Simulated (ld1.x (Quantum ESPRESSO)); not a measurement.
Which setting gave this result? (Np (Z = 93), TM)

Base potential:

```
Element                 : Np
Generator               : ld1.x (Quantum ESPRESSO) 7.5
Type                    : norm-conserving Troullier–Martins (Kleinman–Bylander form)
Functional              : PBE
Relativity              : scalar-relativistic
Frozen core             : [Xe] 4f14 5d10
Valence charge          : 15
Reference configuration : 5f4 6s2 6p6 6d1 7s0 7p0 (charge +2)
Partial waves           : 6s (bound): rc 2.20 bohr; 6d (bound): rc 3.10 bohr; 5f (bound): rc 1.20 bohr; 6p (bound): rc 3.05 bohr
Local potential         : the p channel
Core correction         : none
```

Cutoffs, loose and tight: the cutoffs (Ry, on a coarse ladder) from which the occupation-weighted sum of valence levels, in a spherical-Bessel basis at the reference potential, stays within 10 and 1 mRy of its value at 400 Ry. They do not see the model core or the augmentation charge, which bear on the density cutoff. Test errors are all-electron minus pseudo excitation energies from the reference, over the configurations 5f4 6s2 6p6 6d1 7s2 7p0; 5f4 6s2 6p6 6d1 7s1 7p0; 5f4 6s2 6p6 6d0 7s0 7p0; 5f4 6s2 6p5 6d1 7s2 7p0; 5f4 6s2 6p6 6d1 7s0 7p2; 5f3 6s2 6p6 6d2 7s2 7p0; 5f4 6s2 6p6 6d1 7s1.5 7p0; variants that change the core or the reference have their own tests.

Only the scale of all radii (base = 1) is moved:

```csv
scale of all radii (base = 1),"cutoff, loose","cutoff, tight",bound ghosts,largest test error (meV)
0.75,230 Ry,300 Ry,none,+1570 over the solved tests; 1 of 7 tests not solved or not reliable
1.02,140 Ry,160 Ry,"s, p (extra level of the local part)",+12173 over the solved tests; 5 of 7 tests not solved or not reliable
1.12,120 Ry,140 Ry,"s, p (extra level of the local part)",6 of 7 tests not solved or not reliable
1.24,110 Ry,120 Ry,"s, p (extra level of the local part)",6 of 7 tests not solved or not reliable
1.35,100 Ry,110 Ry,p (extra level of the local part),6 of 7 tests not solved or not reliable
```

Task: One more run gave cutoff, loose: 160 Ry; cutoff, tight: 180 Ry; bound ghosts: p (extra level of the local part); largest test error (meV): +7212 over the solved tests; 1 of 7 tests not solved or not reliable. Which value of the scale of all radii (base = 1) was used?

Result: 0.89. The loose cutoff moves one way along this sweep, from 230 Ry at 0.75 to 100 Ry at 1.35, which places the run between 0.75 and 1.02.

Time and hardware: 7 timed runs behind this took 2.1 to 7 s of wall time each (median 2.8 s), on one thread (processor not recorded).
